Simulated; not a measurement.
Task: Coulomb parameter of the 6d shell of neutral bohrium in the model configuration [Rn] 5f14 6d3.5 7s2 7p1.5, as a second difference U = [E(n + 0.25) + E(n - 0.25) - 2 E(n)] / (0.25)^2 with all orbitals relaxed. "Bare": the charge of the atom changes with n. "Screened": the 7p shell takes up the change at fixed total charge, which measures U(6d,6d) + U(7p,7p) - 2 U(6d,7p). Calculated with a radial shooting solver on a logarithmic mesh with Libxc functionals: scalar-relativistic Kohn-Sham, LDA (Slater exchange, Perdew-Wang correlation), spin-unpolarised, spherical densities, point nucleus. Estimate both.

Result: U(bare) = 7.973 eV, U(screened by 7p) = 1.661 eV, against the Slater integral F0(6d,6d) = 12.099 eV with frozen orbitals. The step up makes a negative ion, whose loosely bound charge lowers the bare value.

Cost: 5 timed runs behind this needed 0.23 to 0.24 s of wall time each (median 0.24 s), on one thread (processor not recorded).
